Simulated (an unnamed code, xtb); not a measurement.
One start relaxed at several levels (xtb for GFN2-xTB, else the unnamed code in def2-TZVP; correlated levels with the program's default frozen cores; the unnamed code runs unrestricted): [GeH2]+, start shape: bent 120.

```xyz
3

Ge    -0.1517    -0.3216    -0.3385
H      0.0085     1.0994    -0.6922
H      0.1432    -0.7778     1.0308
```
Charge +1, spin multiplicity 2.

Bonds are judged by distance (1.2 times the sum of covalent radii, 1.32 for bridging hydrogen, 1.5 where pieces are held stiffly; atoms across a flat four-ring of two O, N, S or halogen bridges, and doubly bridged s-block atoms, are not joined).

The multiplicity alone is fixed; the levels may sit in different spatial states.

```tsv
level	first stationary point	lowering from it (kcal/mol)	final structure	point group	Ge–H bonds (Å)	lowest mode (cm⁻¹)	rough cost (core-s, shared machine)
GFN2-xTB	minimum	0.0	same bonds, bent, 115°	C2v	1.653	577	-
HF	minimum	0.0	same bonds, bent, 121°	C2v	1.532	889	5
r2SCAN0	minimum	0.0	same bonds, bent, 121°	C2v	1.540	841	10
MP2	minimum	0.0	same bonds, bent, 121°	C2v	1.531	848	10
CCSD(T)	minimum	0.0	same bonds, bent, 121°	C2v	[?]	[?]	100
```

Problem. Estimate the withheld CCSD(T) entries.

Solution. 
- CCSD(T), Ge–H bonds (Å): 1.545
- CCSD(T), lowest mode (cm⁻¹): 825

GFN2-xTB: This xTB method has no spin polarisation; the multiplicity only sets the occupations.
HF: At the end point <S²> = 0.76.
r2SCAN0: At the end point <S²> = 0.75.
MP2, CCSD(T): At the end point <S²> of the reference = 0.76.
